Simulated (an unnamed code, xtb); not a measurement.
**Relative energy of two isomers of C4H10BNO2**

Structure I: `CNB1OCCCO1`, a singlet. Structure II: `C=C(C)COB(N)O`, a singlet. Both are isolated molecules in the gas phase, relaxed with B3LYP/def2-SVP; each stands in its lowest conformer found.

Runs give these differences E(II) − E(I): GFN2-xTB +0.969 eV; HF/STO-3G +2.108 eV (at GFN2-xTB geometries); r2SCAN-D4/def2-SVP +0.265 eV (at GFN2-xTB geometries).

Q: Estimate E(II) − E(I) at the level CCSD(T)/def2-SVP + ΔMP2/def2-TZVPP.

A: Too close to call at this level: CCSD(T)/def2-SVP + ΔMP2/def2-TZVPP gives E(II) − E(I) = −0.041 eV.

The same difference at several levels:

```csv
level,geometry,E(II) − E(I) (eV),departure from the last row (eV),"job, with rough time for the two"
GFN2-xTB,GFN2-xTB,+0.969,+1.011,optimisation
HF/STO-3G,GFN2-xTB,+2.108,+2.150,"single point, 0.44 s"
r2SCAN-D4/def2-SVP,GFN2-xTB,+0.265,+0.306,"single point, 4.6 s"
B3LYP/def2-SVP,B3LYP/def2-SVP,+0.225,+0.266,"optimisation, 60 s"
HF/def2-SVP,B3LYP/def2-SVP,+0.177,+0.219,part of the CCSD(T) run
MP2/def2-SVP,B3LYP/def2-SVP,+0.145,+0.186,part of the CCSD(T) run
CCSD(T)/def2-SVP,B3LYP/def2-SVP,+0.157,+0.199,single point
CCSD(T)/def2-SVP + ΔMP2/def2-TZVPP,B3LYP/def2-SVP,−0.041,,"single point, 2.6 min"
```

As drawn, II has 1 C=C, 1 N–H, 1 O–H in place of 1 C–N, 1 C–O, 2 C–H. Structure I has a 6-membered ring, II no ring.

The largest departure from CCSD(T)/def2-SVP + ΔMP2/def2-TZVPP is that of HF/STO-3G, 2.150 eV. The last row adds to CCSD(T) the change of the MP2 difference between the two basis sets, here −0.199 eV, a large step that makes the value less sure.

With thermal terms from frequencies at re-optimised GFN2-xTB minima (ideal gas, soft modes damped towards free rotors, one conformer each, 298.15 K, 1 atm): on the last row, ΔE + ΔZPE = −0.159, ΔH = −0.110, ΔG = −0.212 eV.

The correlated steps freeze 8 core orbitals. Programs: unnamed code, xtb 6.7.1; the last row on 4 threads of Arm Neoverse V1 on a shared host.
